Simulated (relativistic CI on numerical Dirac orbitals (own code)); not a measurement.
What each ingredient does to the levels of Sg LIX

Base calculation: Dirac-Coulomb-Breit CI, separate exchange-only KLI orbitals for each configuration, model QED, unscaled Slater integrals.

CI space (outside the closed core [Ar] 3d10): 4s²4p⁶4d¹⁰4f², 4s²4p⁶4d⁹4f³, 4s²4p⁵4d¹⁰4f³, 4s²4p⁶4d¹⁰4f5s, 4s²4p⁶4d¹⁰4f5p, 4s²4p⁶4d¹⁰5s², 4s4p⁶4d¹⁰4f³, 4s²4p⁶4d⁹4f²5s, 4s²4p⁶4d¹⁰5s5p, 4s²4p⁶4d¹⁰4f5d, 4s²4p⁶4d⁹4f5s², 4s²4p⁶4d⁹4f²5p, 4s²4p⁶4d¹⁰5s5d, 4s²4p⁶4d¹⁰5p², 4s²4p⁶4d¹⁰4f5f, 4p⁶4d¹⁰4f⁴. Levels of other configurations are missing.

Variants: (1) one mean potential for all configurations; (2) only the first configuration. Shifts of the energy above 4s²4p⁶4d¹⁰4f² ³H4, in cm⁻¹, for the lowest level and the first level of each name with at least 55 % of one term (blank where a level changes its place among those of its configuration and J or its character, or is not in the variant):

| Level | Base | Δ(1) | Δ(2) |
| --- | --- | --- | --- |
| 4s²4p⁶4d¹⁰4f² ³H4 | 0 | 0 | 0 |
| 4s²4p⁶4d¹⁰4f² ³F2 | 49061 | -5 | +1982 |
| 4s²4p⁶4d¹⁰4f² ³P0 | 178569 | -11 | +3671 |
| 4s²4p⁶4d¹⁰4f² ³H5 | 266091 | +65 | +21 |
| 4s²4p⁶4d¹⁰4f² ³F3 | 294415 | +60 | +1195 |
| 4s²4p⁶4d¹⁰4f² ¹I6 | 352227 | +63 | +1559 |
| 4s²4p⁶4d¹⁰4f² ³P1 | 393148 | +50 | +4085 |
| 4s²4p⁶4d¹⁰4f² ³H6 | 562784 | +125 | +662 |
| 4s²4p⁶4d¹⁰4f² ³F4 | 569061 | +125 | +596 |
| 4s²4p⁶4d¹⁰4f² ¹S0 | 772049 | +111 | +2723 |
| 4s²4p⁶4d⁹4f³ ⁵G°2 | 2937708 | -2387 |  |

At this charge energies of transitions that change n are usually good to better than 1 %, and those within a shell (Δn = 0) to a few per cent.

Ionisation energy from the two ground configurations alone: base 3550.31 eV.

LS names give the leading component of a level, which can be under half, so a name can repeat, a term be missing and a line seem to break the LS rules.

Run times: 3 timed runs behind this took 0.07 to 1.6 s of wall time each, on one thread (processor not recorded).
